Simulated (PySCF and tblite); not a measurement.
C₈H₁₀O, numbered as in [CH3:1][CH2:2][O:3][c:4]1[cH:5][cH:6][cH:7][cH:8][cH:9]1.

The ensemble was built from 90 distance-geometry starts (ETKDG and KDG, MMFF94s, GFN2-xTB) and rests on GFN2-xTB geometries. Energies: PBE0-D3(BJ)/pcSseg-1 (IEF-PCM, chloroform), with GFN2-xTB thermal terms (modes under about 100 cm⁻¹ blended into free rotors). Symmetry numbers and mirror images are counted. Conformers within 3 kcal/mol (GFN2-xTB free energy) were kept, 7 at most. GIAO shieldings: PBE0/pcSseg-1 (IEF-PCM, chloroform). Shifts are against TMS (¹H), TMS (¹³C) at the same level. (PySCF 2.14, tblite 0.8.)

Torsions listed: C1–C2–O3–C4, C2–O3–C4–C5. Of a mirror pair one member is shown.

```tsv
conformer	shape	weight %	dipole D
1	180°, 0°	80.5	1.75
2	76°, 6°	19.5	1.83
```

(1) How do the computed shifts compare with measured ones?

## Answers

(1) 
```csv
nucleus,signal,leading conformer,average,measured,medium
¹H,H1,1.56,1.51,1.38,not stated per compound (mostly CDCl3 or CCl4)
¹H,H2,4.08,4.16,3.98,not stated per compound (mostly CDCl3 or CCl4)
¹³C,C1,18.0,17.4,14.9,not stated per compound (mostly CDCl3 or CCl4)
¹³C,C2,66.0,65.8,63.2,not stated per compound (mostly CDCl3 or CCl4)
```

Measured values: Pretsch, Buehlmann, Badertscher, Structure Determination of Organic Compounds, 4th ed. (2009). Mean difference for ¹H: 0.16 ppm, scatter 0.03 ppm. Mean difference for ¹³C: 2.55 ppm, scatter 0.05 ppm. The computed shifts are unscaled and lack vibrational corrections.

The run behind this (19 atoms in its input) needed 2.6 min of wall time on one thread of Arm Neoverse V1. The host was shared, so the time is rough.
